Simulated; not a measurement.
Values are calculated unless marked as measured or tabulated.
Tc2+, 41 electrons, occupied as [Kr] 4d5. Code: a radial shooting solver on a logarithmic mesh with Libxc functionals. Model: scalar-relativistic Kohn-Sham, XLYP, spin-unpolarised, spherical densities, finite nucleus; Fermi nuclear charge, rms radius 4.4112 fm.

Radial electron density D(r) = 4 pi r^2 rho(r):

r (bohr)  D(r) (e/bohr)
0.003451          7.690
0.003954          9.534
0.004494          11.60
0.005149          14.20
0.005899          17.24
0.006758          20.73
0.007743          24.66
0.008871          28.98
0.01008           33.32
0.01155           38.06
0.01323           42.71
0.01516           47.00
0.01737           50.58
0.0199            53.15
0.0228            54.42
0.02591           54.34
0.02969           53.01
0.03401           50.77
0.03897           48.33
0.04464           46.59
0.05115           46.49
0.05813           48.43
0.0666            52.68
0.07631           58.38
0.08742           63.94
0.1002            67.38
0.1147            67.12
0.1304            63.09
0.1494            55.97
0.1712            48.49
0.1961            43.64
0.2247            43.20
0.2574            46.55
0.2926            50.59
0.3352            52.24
0.384             48.76
0.44              40.36
0.5041            29.72
0.5775            20.33
0.6617            14.51
0.752             12.49
0.8616            12.52
0.9871            12.81
1.131             12.05
1.296             10.09
1.484             7.534
1.687             5.229
1.933             3.276
2.214             1.919
2.537             1.056
2.907            0.5403
3.33             0.2518
3.785            0.1098
4.336           0.03884
4.968           0.01110
5.692          0.002475

D(r) has 4 maxima, at r = 0.0241, 0.107, 0.330, 0.971 bohr, and minima at 0.0484, 0.212, 0.795 bohr, inside which lie 2.03, 11.10, 29.22 electrons.

Run time: the calculation behind this took 0.15 s of wall time on one thread (processor not recorded).
